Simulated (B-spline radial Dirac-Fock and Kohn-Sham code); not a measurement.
Electron momentum distribution of Fm⁷²⁺: Compton profiles

System: fermium as Fm⁷²⁺, configuration [Ar] 3d10.

Method: the impulse approximation on relativistic Hartree-Fock (Dirac-Fock) wave functions, averaged over the configuration. Computed with a radial atomic solver. pz is in atomic units of momentum; subshell profiles are per electron, for a selection of subshells; open shells are spread over both j values by their weights.

| pz | J total | J 3s1/2 | J 3d3/2 | J 3d5/2 |
| --- | --- | --- | --- | --- |
| 0 | 0.6397 | 0.0497 | 0.0210 | 0.0218 |
| 1 | 0.6383 | 0.0491 | 0.0210 | 0.0218 |
| 1.2 | 0.6378 | 0.0488 | 0.0210 | 0.0218 |
| 1.4 | 0.6371 | 0.0485 | 0.0210 | 0.0218 |
| 1.6 | 0.6363 | 0.0482 | 0.0210 | 0.0218 |
| 1.8 | 0.6354 | 0.0478 | 0.0210 | 0.0218 |
| 2 | 0.6344 | 0.0473 | 0.0210 | 0.0218 |
| 2.5 | 0.6314 | 0.0461 | 0.0210 | 0.0218 |
| 3 | 0.6277 | 0.0446 | 0.0210 | 0.0218 |
| 4 | 0.6183 | 0.0409 | 0.0210 | 0.0218 |
| 5 | 0.6061 | 0.0367 | 0.0210 | 0.0218 |
| 7 | 0.5736 | 0.0276 | 0.0209 | 0.0217 |
| 10 | 0.5076 | 0.0155 | 0.0203 | 0.0210 |
| 15 | 0.3765 | 0.00553 | 0.0174 | 0.0176 |
| 20 | 0.2605 | 0.00402 | 0.0125 | 0.0123 |
| 30 | 0.1238 | 0.00303 | 0.00457 | 0.00414 |
| 40 | 0.06420 | 0.00112 | 0.00140 | 0.00117 |
| 60 | 0.02252 | 0.000143 | 0.000145 | 0.000104 |
| 100 | 0.005775 | 0.000101 | 4.37e-06 | 2.32e-06 |

J(0) = 0.6397. The 3d5/2 subshell gives the largest part, 20 %.

Mean momentum ⟨p⟩ by subshell (a.u.): 1s1/2 132, 2s1/2 47.0, 2p1/2 60.4, 2p3/2 45.8, 3s1/2 23.5, 3p1/2 27.8, 3p3/2 23.6, 3d3/2 28.1, 3d5/2 26.9.
